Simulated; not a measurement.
Consider the redistribution: `[NH2][SnH]([OH])[Cl]` + `F[SiH2]C[SiH3]` → `[OH][SnH]([Cl])[SiH2]F` + `NC[SiH3]`.

Program: an electronic-structure code. Geometries: PBE0-D4/def2-TZVP. ΔE: electronic, gas phase. CCSD(T)/CBS is the MP2 limit (def2-TZVPP, def2-QZVPP) plus CCSD(T) − MP2 in def2-TZVPP, frozen cores. DFT in def2-TZVPP. B3LYP here is the variant with VWN-RPA as its local correlation; programs differ in this. Elements past krypton have def2 core potentials. For Sn outer-core shells are correlated without core-valence functions, which leaves a few kJ/mol of doubt a bond. One conformer a species, not always the lowest.

| level | ΔE (kcal/mol) | difference from CCSD(T)/CBS |
| --- | --- | --- |
| PBE-D4 | 19.2 | -5.3 |
| r2SCAN-D4 | 23.2 | -1.3 |
| PBE0-D4 | 20.7 | -3.8 |
| B3LYP-D4 | 21.1 | -3.4 |
| ωB97M-V | 23.6 | -0.9 |
| B2PLYP | 23.1 | -1.4 |
| PBE0 | 20.4 | -4.1 |
| B3LYP | 20.5 | -4.0 |
| MP2/def2-TZVPP | 26.6 | 2.1 |
| SCS-MP2/def2-TZVPP | 25.6 | 1.1 |
| CCSD/def2-TZVPP | 24.4 | -0.1 |
| CCSD(T)/def2-TZVPP | 24.7 | 0.2 |
| HF/def2-QZVPP | 23.7 | -0.8 |
| SCS-MP2/def2-QZVPP | 25.6 | 1.1 |
| HF/CBS(def2) | 23.7 | -0.8 |
| CCSD/CBS(def2) | 24.1 | -0.4 |
| CCSD(T)/CBS | 24.5 | 0 |

Largest T1 diagnostic among the species: 0.013.

In def2-TZVPP, CCSD(T) changes the Hartree–Fock value by +1.1 kcal/mol (the triples alone add +0.3 kcal/mol) and MP2 changes it by +3.0 kcal/mol. From PBE to PBE0 (25 % exact exchange), in def2-TZVPP and without D4, ΔE moves by +1.5 kcal/mol.

CCSD(T)/CBS has its own doubt, a few kJ/mol and more with outer-core shells, so smaller differences from it don't rank the levels.

Wall-clock times of runs on species here (8 to 11 atoms): PBE-D4/def2-TZVPP single point (4 runs), 2 to 2.7 s each; r2SCAN-D4/def2-TZVPP single point (4 runs), 3.9 to 4.9 s each; MP2/def2-QZVPP single point (4 runs), 14 to 17 s each; PBE0-D4/def2-TZVP vibrational analysis (2 runs), 81 s to 1.9 min each. They ran on 2 to 4 threads of Arm Neoverse V2 (where recorded). Some hosts were shared, so the times are rough. The program was a development build.
